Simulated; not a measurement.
A set of 12 reactions (ligand exchange), with CCSD(T)/CBS values in kJ/mol:

```
                                                                            reaction      ΔE
                `[CH3][Ge]([F])([F])[SiH3]` + HCl → `[F][Ge]([F])([SiH3])[Cl]` + CH₄   -81.0
                                   `N[SiH2]B(F)F` + `CNC` → `CN(C)B(F)F` + `N[SiH3]`  -149.9
                           `CCO[SiH2]OC` + `CO[SiH2]S` → `CO[SiH2]S[SiH2]OC` + `CCO`    40.1
                        `C=N[SiH](C)[SiH3]` + `C=CCS` → `C=CCS[SiH3]` + `C=N[SiH2]C`   -66.4
                `[CH3][Ge]([F])([F])[SiH3]` + HCl → `[CH3][Ge]([F])([F])[Cl]` + SiH₄   -64.9
                            `[OH][Al]([OH])[SH]` + NH₃ → `[NH2][Al]([OH])[OH]` + H₂S    23.7
                `[CH3][Ge]([F])([F])[SiH3]` + HBr → `[CH3][Ge]([F])([F])[Br]` + SiH₄   -71.2
`FC([SiH3])[SiH2]S` + `[NH2][Al]([OH])[F]` → `[NH2][Al]([F])[O][SiH3]` + `FC[SiH2]S`  -123.7
    `CN([SiH2]Cl)[SiH](O)F` + `C[SiH](N)O` → `C[Si@H](O)N[Si@@H](O)F` + `CN[SiH2]Cl`   -17.2
                                    `[SiH3][GaH][SH]` + HCl → `[SH][GaH][Cl]` + SiH₄   -99.6
                           `[OH][Al]([OH])[SH]` + H₂Se → `[OH][Al]([OH])[SeH]` + H₂S    -6.6
              `B[SiH2][B](O)[AlH2]` + `O[SiH2]F` → `B[SiH2]O[SiH2]F` + `O[BH][AlH2]`  -119.6
```

Isolated molecules relaxed with PBE0-D4/def2-TZVP; ΔE leaves out vibrations. CBS: MP2 limit from def2 TZ/QZ plus the TZ coupled-cluster correction, frozen cores. This one scheme is used for every species. Functionals use def2-TZVPP. B3LYP here is the variant with VWN-RPA as its local correlation; programs differ in this. For Br, Ga, Ge, Se outer-core shells are correlated without core-valence functions, which leaves a few kJ/mol of doubt a bond. Scalar relativity is left out up to krypton. One conformer a species, not always the lowest.

Question: Give the mean, mean absolute and largest difference (level minus CCSD(T)/CBS, kJ/mol) for: B3LYP-D4, ωB97X-V, ωB97M-V, PBE, r2SCAN, PBE0, B3LYP, HF/def2-TZVPP, SCS-MP2/def2-TZVPP, CCSD(T)/def2-TZVPP, MP2/def2-QZVPP, SCS-MP2/def2-QZVPP, HF/CBS(def2), MP2/CBS(def2). (Best estimate.)

Answer: Computed: 
| level | mean | mean absolute | largest |
| --- | --- | --- | --- |
| B3LYP-D4 | -0.6 | 2.2 | -9.1 |
| ωB97X-V | -1.3 | 3.0 | -6.1 |
| ωB97M-V | -1.8 | 2.5 | -5.9 |
| PBE | 9.6 | 11.9 | 49.7 |
| r2SCAN | 1.5 | 5.0 | 28.9 |
| PBE0 | 4.3 | 6.4 | 26.9 |
| B3LYP | -0.6 | 5.0 | 13.3 |
| HF/def2-TZVPP | -15.8 | 19.9 | -63.5 |
| SCS-MP2/def2-TZVPP | -6.5 | 7.6 | -21.1 |
| CCSD(T)/def2-TZVPP | -0.6 | 1.8 | -4.3 |
| MP2/def2-QZVPP | -4.7 | 5.0 | -9.2 |
| SCS-MP2/def2-QZVPP | -6.3 | 7.2 | -21.9 |
| HF/CBS(def2) | -16.2 | 20.7 | -66.3 |
| MP2/CBS(def2) | -4.3 | 4.8 | -10.4 |

The largest T1 diagnostic in the set is 0.020, for `B[SiH2][B](O)[AlH2]` (customary mark 0.02).

CCSD(T)/CBS is a level of theory with its own doubt, and the functionals carry their triple-zeta basis error, so these figures describe this set and don't rank the functionals.

Wall times of runs on species here (2 to 17 atoms): PBE0-D4/def2-TZVPP single point (40 runs), 0.2 to 7.5 s each on 2 to 4 threads, plus one NVIDIA H100 GPU for 4 of the runs; B97M-V/def2-TZVPP single point (33 runs), 0.55 to 16 s each on 2 to 4 threads, plus one NVIDIA H100 GPU for 2 of the runs; CCSD(T)/def2-QZVPP single point (11 runs), 0.95 to 49 s each on 2 to 4 threads, plus one NVIDIA H100 GPU for 3 of the runs; wB97M-V/def2-TZVPP single point (40 runs), 0.7 to 26 s each on 2 to 4 threads, plus one NVIDIA H100 GPU for 4 of the runs; PBE0-D4/def2-TZVP relaxation (40 runs), 0.6 s to 2.8 min each on 2 to 4 threads, plus one NVIDIA H100 GPU for 6 of the runs; PBE0-D4/def2-TZVP vibrational analysis (31 runs), 1.5 s to 4.7 min each on 2 to 4 threads, plus one NVIDIA H100 GPU for 2 of the runs. They ran on various AMD EPYC, Arm Neoverse and Intel Xeon processors (where recorded). Some hosts and some GPUs were shared with other jobs. The program was a development build.
